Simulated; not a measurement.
Relaxation of [tetraantimony]+ (multiplicity 4). Method: PBE0/def2-TZVP with def2 ECPs, unrestricted.

Input:
```yaml
crystal:
  periodic: [false, false, false]
  atoms:
    - { symbol: Sb, position_ang: [1.6361, -0.1757, -0.5089] }
    - { symbol: Sb, position_ang: [-0.9608, -1.265, -0.7192] }
    - { symbol: Sb, position_ang: [-0.1018, -0.0983, 1.7323] }
    - { symbol: Sb, position_ang: [-0.5735, 1.539, -0.5042] }
basis:
  gaussian: { orbitals: def2-TZVP }
hamiltonian:
  xc: pbe0
total_charge: 1
magnetization:
  spin_polarized: true
  initial_magnetization: 3
relax:
  f_tol: 0.004
  max_steps: 150
  escape_saddle: false
```

Output:

```
[...]
integrals: 0.17 GiB planned
1764 factors; their error is unknown
mean field: 2.27 GiB planned
mean field evaluation 1: about -26142.1399 eV, gradient 2.3e1 eV
mean field evaluation 2: about -26139.6225 eV, gradient 3.7e1 eV
mean field evaluation 4: about -26144.3756 eV, gradient 3.7e0 eV
mean field evaluation 8: about -26144.4885 eV, gradient 2.0e-1 eV
mean field evaluation 16: about -26145.1713 eV, gradient 2.7e-2 eV
mean field evaluation 32: about -26145.1777 eV, gradient 2.4e-5 eV
mean field evaluation 64: about -26144.9306 eV, gradient 2.6e0 eV
mean field -26145.17769520 eV, -960.8175584608 hartree, gradient 4.0e-6 eV, S^2 3.772165; 8 other end points of the search recorded, 0 dependent functions left out
the calculation of the forces begins
reference -26145.17772582 eV, -960.8175595859 hartree; 47, 44 occupied and 153, 156 virtual orbitals, 1764 factors
relax step   1: F+E_penalty+E_count = -26145.17769520 eV  Δ(F+E_penalty+E_count) = +0.000e0 eV  max|allowed force component| = 2.780e0 eV/Å  Δτ_max = 0.0000 Å  (470 SCF iters, accepted)
these checks for a lower state are left out or cut short: starts, cluster_reference, orbital_swaps, neighbouring_geometries, increment
integrals: 0.17 GiB planned
1764 factors; their error is unknown
mean field: 2.25 GiB planned
mean field evaluation 96: about -26145.7734 eV, gradient 1.5e-4 eV
mean field -26145.77341453 eV, -960.8394507424 hartree, gradient 4.4e-6 eV, S^2 3.779424; 1 other end points of the search recorded, 0 dependent functions left out
the calculation of the forces begins
reference -26145.77344519 eV, -960.8394518689 hartree; 47, 44 occupied and 153, 156 virtual orbitals, 1764 factors
relax step   2: F+E_penalty+E_count = -26145.77341453 eV  Δ(F+E_penalty+E_count) = -5.957e-1 eV  max|allowed force component| = 1.376e0 eV/Å  Δτ_max = 0.1966 Å  (114 SCF iters, accepted)
these checks for a lower state are left out or cut short: starts, cluster_reference, orbital_swaps, neighbouring_geometries, increment
integrals: 0.17 GiB planned
1764 factors; their error is unknown
mean field: 2.25 GiB planned
mean field -26146.08656695 eV, -960.8509588813 hartree, gradient 3.6e-6 eV, S^2 3.789007; 0 other end points of the search recorded, 0 dependent functions left out
the calculation of the forces begins
reference -26146.08659790 eV, -960.8509600190 hartree; 47, 44 occupied and 153, 156 virtual orbitals, 1764 factors
relax step   3: F+E_penalty+E_count = -26146.08656695 eV  Δ(F+E_penalty+E_count) = -3.132e-1 eV  max|allowed force component| = 1.038e0 eV/Å  Δτ_max = 0.1712 Å  (78 SCF iters, accepted)
these checks for a lower state are left out or cut short: starts, cluster_reference, orbital_swaps, neighbouring_geometries, increment
integrals: 0.17 GiB planned
1764 factors; their error is unknown
mean field: 2.25 GiB planned
mean field evaluation 128: about -26145.7553 eV, gradient 1.5e-2 eV
mean field -26146.44655113 eV, -960.8641880559 hartree, gradient 1.4e-5 eV, S^2 3.791690; 0 other end points of the search recorded, 0 dependent functions left out
the calculation of the forces begins
reference -26146.44658233 eV, -960.8641892027 hartree; 47, 44 occupied and 153, 156 virtual orbitals, 1764 factors
relax step   4: F+E_penalty+E_count = -26146.44655113 eV  Δ(F+E_penalty+E_count) = -3.600e-1 eV  max|allowed force component| = 6.288e-1 eV/Å  Δτ_max = 0.1493 Å  (106 SCF iters, accepted)
these checks for a lower state are left out or cut short: starts, cluster_reference, orbital_swaps, neighbouring_geometries, increment
integrals: 0.17 GiB planned
1764 factors; their error is unknown
mean field: 2.24 GiB planned
mean field -26146.76422673 eV, -960.8758624190 hartree, gradient 1.0e-5 eV, S^2 3.783449; 0 other end points of the search recorded, 0 dependent functions left out
the calculation of the forces begins
reference -26146.76425803 eV, -960.8758635693 hartree; 47, 44 occupied and 153, 156 virtual orbitals, 1764 factors
relax step   5: F+E_penalty+E_count = -26146.76422673 eV  Δ(F+E_penalty+E_count) = -3.177e-1 eV  max|allowed force component| = 4.894e-1 eV/Å  Δτ_max = 0.1937 Å  (58 SCF iters, accepted)
these checks for a lower state are left out or cut short: starts, cluster_reference, orbital_swaps, neighbouring_geometries, increment
integrals: 0.17 GiB planned
1764 factors; their error is unknown
mean field: 2.28 GiB planned
mean field -26146.88726331 eV, -960.8803839299 hartree, gradient 2.4e-5 eV, S^2 3.775186; 0 other end points of the search recorded, 0 dependent functions left out
the calculation of the forces begins
reference -26146.88729457 eV, -960.8803850788 hartree; 47, 44 occupied and 153, 156 virtual orbitals, 1764 factors
relax step   6: F+E_penalty+E_count = -26146.88726331 eV  Δ(F+E_penalty+E_count) = -1.230e-1 eV  max|allowed force component| = 1.206e-1 eV/Å  Δτ_max = 0.1487 Å  (56 SCF iters, accepted)
these checks for a lower state are left out or cut short: starts, cluster_reference, orbital_swaps, neighbouring_geometries, increment
integrals: 0.17 GiB planned
1764 factors; their error is unknown
mean field: 2.28 GiB planned
mean field evaluation 160: about -26146.8898 eV, gradient 3.5e-3 eV
mean field -26146.88977929 eV, -960.8804763906 hartree, gradient 1.1e-5 eV, S^2 3.774788; 0 other end points of the search recorded, 0 dependent functions left out
the calculation of the forces begins
reference -26146.88981058 eV, -960.8804775405 hartree; 47, 44 occupied and 153, 156 virtual orbitals, 1764 factors
relax step   7: F+E_penalty+E_count = -26146.88977929 eV  Δ(F+E_penalty+E_count) = -2.516e-3 eV  max|allowed force component| = 5.844e-2 eV/Å  Δτ_max = 0.0271 Å  (53 SCF iters, accepted)
these checks for a lower state are left out or cut short: starts, cluster_reference, orbital_swaps, neighbouring_geometries, increment
integrals: 0.17 GiB planned
1764 factors; their error is unknown
mean field: 2.28 GiB planned
mean field -26146.89002175 eV, -960.8804853007 hartree, gradient 1.8e-5 eV, S^2 3.774764; 0 other end points of the search recorded, 0 dependent functions left out
the calculation of the forces begins
reference -26146.89005303 eV, -960.8804864504 hartree; 47, 44 occupied and 153, 156 virtual orbitals, 1764 factors
relax step   8: F+E_penalty+E_count = -26146.89002175 eV  Δ(F+E_penalty+E_count) = -2.425e-4 eV  max|allowed force component| = 1.149e-2 eV/Å  Δτ_max = 0.0039 Å  (49 SCF iters, accepted)
these checks for a lower state are left out or cut short: starts, cluster_reference, orbital_swaps, neighbouring_geometries, increment
integrals: 0.17 GiB planned
1764 factors; their error is unknown
mean field: 2.28 GiB planned
mean field -26146.89003378 eV, -960.8804857427 hartree, gradient 1.3e-5 eV, S^2 3.774829; 0 other end points of the search recorded, 0 dependent functions left out
the calculation of the forces begins
reference -26146.89006506 eV, -960.8804868925 hartree; 47, 44 occupied and 153, 156 virtual orbitals, 1764 factors
relax step   9: F+E_penalty+E_count = -26146.89003378 eV  Δ(F+E_penalty+E_count) = -1.203e-5 eV  max|allowed force component| = 1.788e-3 eV/Å  Δτ_max = 0.0017 Å  (48 SCF iters, accepted)
integrals: 0.17 GiB planned
1764 factors; their error is unknown
mean field: 2.28 GiB planned
mean field evaluation 192: about -26146.2012 eV, gradient 2.0e-1 eV
mean field -26146.89003378 eV, -960.8804857427 hartree, gradient 2.1e-5 eV, S^2 3.774829; 5 other end points of the search recorded, 0 dependent functions left out
the calculation of the forces begins
reference -26146.89006506 eV, -960.8804868925 hartree; 47, 44 occupied and 153, 156 virtual orbitals, 1764 factors
Total energy: -26146.89006506 eV, -960.8804868925 hartree
Atom 0 at     1.432570    -0.412629    -0.313110 Å, force     0.000050     0.001324    -0.001521 eV/Å
Atom 1 at    -0.984242    -1.293957    -1.520994 Å, force    -0.000754    -0.000436     0.000498 eV/Å
Atom 2 at     0.317544     0.430629     2.160976 Å, force    -0.001082    -0.000219     0.001534 eV/Å
Atom 3 at    -0.765871     1.275957    -0.326873 Å, force     0.001787    -0.000670    -0.000511 eV/Å
Dipole moment:    -0.014079    -0.018176     0.013396 e Å
```

Vibrations at the relaxed geometry, end of the output:

```
these checks for a lower state are left out or cut short: stability, starts, cluster_reference, orbital_swaps, neighbouring_geometries, increment
integrals: 0.17 GiB planned
1764 factors; their error is unknown
mean field: 2.27 GiB planned
mean field -26146.89002805 eV, -960.8804855322 hartree, gradient 1.5e-6 eV, S^2 3.774855; 0 other end points of the search recorded, 0 dependent functions left out
the calculation of the forces begins
reference -26146.89005930 eV, -960.8804866808 hartree; 47, 44 occupied and 153, 156 virtual orbitals, 1764 factors
Total energy: -26146.89007241 eV, -960.8804871626 hartree
Atom 0 at     1.432570    -0.412629    -0.313110 Å, force    -0.000006     0.001364    -0.001540 eV/Å
Atom 1 at    -0.984242    -1.293957    -1.520994 Å, force    -0.000750    -0.000442     0.000500 eV/Å
Atom 2 at     0.317544     0.430629     2.160976 Å, force    -0.001095    -0.000213     0.001537 eV/Å
Atom 3 at    -0.765871     1.275957    -0.326873 Å, force     0.001851    -0.000709    -0.000496 eV/Å
Dipole moment:    -0.014079    -0.018176     0.013396 e Å
Vibrations: 60.32 100.38 135.30 139.94 164.03 222.52 cm⁻¹, zero-point energy 0.050988 eV
```

Outcome: it rearranges (lost Sb2–Sb3); minimum. Spin–orbit coupling is left out, which matters for heavy atoms. At this level the state lies 1.48 eV above the end found at multiplicity 2. <S²> = 3.77. Bonds are judged by distance (1.2 times the sum of covalent radii, 1.32 for bridging hydrogen, 1.5 where pieces are held stiffly; atoms across a flat four-ring of two O, N, S or halogen bridges, and doubly bridged s-block atoms, are not joined). Atom labels in these lines count from 1, the log counts from 0.
